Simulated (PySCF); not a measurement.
**Pa(90+): ionisation energy**

Pa(90+) 1s1 (2S) → Pa(91+) (bare nucleus), as a difference of total energies. Calculation: PySCF 2.14, in an even-tempered Gaussian basis (16 s from 330 bohr⁻², ratio 2.2; 7 p from 490 bohr⁻², ratio 2.4; 4 d from 1500 bohr⁻², ratio 2.4; 3 f from 2200 bohr⁻², ratio 2.4; 3 g from 3300 bohr⁻², ratio 2.4); scalar relativity by spin-free X2C-1e. The calculations carry no spin-orbit coupling.

| method | ionisation energy (eV) |
| --- | --- |
| UHF | 128764.0 |
| PBE | 128790.2 |
| PBE0 | 128783.6 |
| r2SCAN | 128787.4 |
| BHandHLYP | 128782.9 |

Task: Estimate what BLYP gives.

Result: 128801.8 eV, closest to PBE among the rows shown.

Task: Estimate what LDA gives.

Result: 128639.8 eV, closest to UHF among the rows shown.

For one electron Hartree-Fock is exact for this Hamiltonian up to the basis; QED and nuclear recoil make up the gap, and the density functionals add self-interaction.

For comparison: 128507 ± 3 eV (theoretical estimate listed by NIST; NIST Atomic Spectra Database, ionization energies).
